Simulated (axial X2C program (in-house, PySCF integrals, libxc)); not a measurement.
# What spin–orbit coupling does to LiBh⁺

Calculated with an in-house relativistic program for diatomic molecules. Spin-free means the one-electron spin-free X2C Hamiltonian; two-component (2c) means X2C with spin–orbit coupling and atomic mean-field two-electron Coulomb and Gaunt terms, so the difference of the two also holds small scalar two-electron terms. Basis: Bh dyall-cv3z [14s16p12d9f4g], Li dyall-cv3z [7s8p2d] (cores contracted in-house); Gaussian nuclei, density fitting, unrestricted open shells. Masses: Bh 270 u (mass number), Li 7.016 u.

Spin-free state: M_S = 5/2, Λ = 0 (beyond evenly filled blocks: σα, π+α, π-α, δ+α, δ-α); fragments Bh + Li+.

```csv
level,Re (Å),ωe (cm⁻¹),De (eV),μ (D)
PBE0,2.795,288.7,0.829,8.54
HF,2.943,236.2,0.774,8.72
CCSD,2.847,278.1,0.700,n/a
CCSD(T),2.846,279.6,0.695,n/a
BP86,2.824,273.2,0.742,8.85
```

Correlated methods: 7 electrons correlated (number of frozen shells: Bh 6 s, 5 p, 3 d, 2 f; Li 1 s), 317 virtual spin orbitals or spinors in MP2, 88 natural virtuals in coupled cluster.

Dipoles are positive if Li is the positive end and refer to the centre of mass.

Two-component determinant lowest at the distance of the search:

Ω = 5/2 (⟨Sz⟩ = 2.43, ⟨Lz⟩ = 0.07 at HF); fragments Bh + Li+.

| level | Re (Å) | ωe (cm⁻¹) | De (eV) | μ (D) |
| --- | --- | --- | --- | --- |
| PBE0 | 2.797 | 285.6 | 0.802 | 8.57 |
| HF | 2.945 | 239.0 | 0.834 | 8.77 |
| CCSD | 2.837 | 277.1 | 0.651 | n/a |
| CCSD(T) | 2.835 | 278.7 | 0.644 | n/a |
| BP86 | 2.832 | 267.3 | 0.697 | 8.95 |

Q: From the two tables, how do the constants change at the CCSD(T) level (2c against spin-free)?

A: At the CCSD(T) level Re goes down by 0.011 Å and ωe drops by 0.9 cm⁻¹; De changes by -0.051 eV.

One determinant describes the state; a PBE0 search over occupations chose it and may have missed a lower one. De is counted from the lowest determinant-based energies of the atoms at the same level, without counterpoise correction. Density functionals use the spin component along the axis (collinear). Coupled cluster ran in a truncated set of natural virtual spinors; the MP2 energy of the rest was added. (T) has no such correction and the atoms are truncated less, which lowers De at CCSD(T) by a hundredth of an eV or more. The functionals have no current-density term, which raises determinants with orbital currents, atoms included. With several unpaired electrons one determinant need not be a pure state. This is the top spin component of a Σ state; components of lower Ω are not single determinants and can lie lower. The determinant is spin-polarised beyond a pure state at some levels (its spin-free form has ⟨S²⟩ too high), which makes Re and μ there less reliable. The T1 diagnostic is large, a sign of multireference character. With the outer-core shells frozen, correlated bond lengths of heavy atoms tend to come out a few hundredths of an ångström too long.

Time and hardware: 8 timed runs behind this (inputs of 2 atoms) took 3.7 to 25 s of wall time each (median 11 s), on one thread (processor not recorded).
